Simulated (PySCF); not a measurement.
Al(H)2(F)(HNMe2) (C₂H₉AlFN), SMILES CNC.[F][AlH2] (of its parts, which are bonded in the computed structure), neutral, multiplicity 1.

Geometry: B3LYP-D3(BJ)/def2-SVP. The structure was generated by enumeration; whether it is a known compound was not checked.

The numbers are results of PBE/def2-TZVP in PySCF, not measurements.

The molecule is in vacuum.

```
Quantity                                                                                                       Result
---------------------------------------------------------------------------------------------  ----------------------
total energy                                                                                       -478.42009 hartree
highest occupied level                                                                                       -6.21 eV
lowest empty level                                                                                           -0.58 eV
orbital gap                                                                                                   5.63 eV
dipole moment                                                                                                  5.51 D
quadrupole, principal values (traceless, Buckingham form, about the centre of nuclear charge)  -2.39, -0.29, 2.69 D·Å
mean static polarisability                                                                       62.7 bohr³ (9.30 Å³)
polarisability, principal values                                                               57.6, 62.6, 68.1 bohr³
```
